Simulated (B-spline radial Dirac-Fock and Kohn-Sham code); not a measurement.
## X-ray lines that fill the L1 vacancy in Bk²⁺

System: berkelium as Bk²⁺ in the configuration [Rn] 5f9, inside a Watson sphere of charge -2 and radius 2.7 Å (a model of the Madelung potential; inside it an electron's potential energy is raised by 10.7 eV).

The run's input, task.json:

```json
{"items": [{
  "Z": 97,
  "q": 2,
  "cfg": [[1, 0, 2], [2, 0, 2], [2, 1, 6], [3, 0, 2], [3, 1, 6], [3, 2, 10], [4, 0, 2], [4, 1, 6], [4, 2, 10], [4, 3, 14], [5, 0, 2], [5, 1, 6], [5, 2, 10], [5, 3, 9], [6, 0, 2], [6, 1, 6]],
  "A": 247,
  "rrms": 5.8153,
  "watson": [-2, 2.7],
  "do": ["binding", "quiet", "decay"],
  "holes": ["K", "L1", "L2", "L3", "M1", "M2", "M3", "M4", "M5", "N1", "N2", "N3", "N4", "N5", "N6", "N7"]
}]}
```

Run with: `python xray_run.py task.json out`

These are calculated numbers from a radial atomic solver; the model is independent-particle rates on relativistic LDA orbitals of the hole state (multipoles up to L = 3, Coulomb Auger matrix elements, transition energies from Dirac-Fock).

```csv
line,multipole,energy (eV),width (meV),share (%)
L1-L3,E1,5832.0,238,7.38
Lβ4,E1,19119.0,1150,35.8
Lβ3,E1,20281.5,872,27.0
L1-M4,E2,20911.3,59.8,1.85
L1-M5,E2,21137.0,88.7,2.75
Lγ2,E1,23698.3,316,9.80
Lγ3,E1,24012.0,282,8.74
L1-N4,E2,24307.0,10.5,0.324
L1-N5,E2,24363.6,16.9,0.523
L1-O2,E1,24938.6,81.8,2.54
Lγ4,E1,25016.0,74.4,2.31
L1-O4,E2,25131.2,2.05,0.0636
L1-O5,E2,25142.9,3.35,0.104
L1-P2,E1,25233.2,14.1,0.438
L1-P3,E1,25246.0,11.7,0.361
```

The listed lines hold 100.0 % of the radiative rate. The radiative width is 3.23 eV in the length form and 3.26 eV in the velocity form; the two differ because the transition energies are not eigenvalue differences of the potential that gave the orbitals.
